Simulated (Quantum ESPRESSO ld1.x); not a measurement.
Species: Pa XL. Configuration: [Kr] 4d10 4f6 (the NIST ground configuration). All-electron calculation, scalar-relativistic Kohn-Sham, LDA (Slater exchange, VWN5 correlation), spin-polarised, spherical densities, point nucleus; open shells are filled with parallel spins first. Program: ld1.x of Quantum ESPRESSO 7.5.

Unscreened Slater integrals over Kohn-Sham orbitals (hartree). They are taken over the spin-up orbitals. Empty in this configuration: 5p, 5s.

integral     value
F0(5p,5p)   1.4786
F2(5p,5p)  0.78607
F0(5p,5s)   1.5221
G1(5p,5s)   1.0163
F0(5p,4f)   1.7988
F2(5p,4f)  0.61378
G2(5p,4f)  0.17600
G4(5p,4f)  0.17087
F0(5p,4d)   1.7791
F2(5p,4d)  0.63826
G1(5p,4d)  0.18025
G3(5p,4d)  0.18617
F0(5s,5s)   1.5723
F0(5s,4f)   1.8855
G3(5s,4f)  0.20443
F0(5s,4d)   1.8633
G2(5s,4d)  0.22228
F0(4f,4f)   2.8563
F2(4f,4f)   1.5206
F4(4f,4f)  0.99423
F6(4f,4f)  0.72807
F0(4f,4d)   2.7307
F2(4f,4d)   1.3629
F4(4f,4d)  0.88551
G1(4f,4d)   1.4123
G3(4f,4d)  0.97013
G5(4f,4d)  0.71153
F0(4d,4d)   2.6645
F2(4d,4d)   1.3586
F4(4d,4d)  0.92297

Derived for the open shells (J is the average intra-shell exchange parameter used in DFT+U). 4f: F4/F2 = 0.654, F6/F2 = 0.479, J = (286 F2 + 195 F4 + 250 F6)/6435 = 0.1260 hartree.

Run time: the calculation behind this needed 0.95 s of wall time on one thread (processor not recorded).
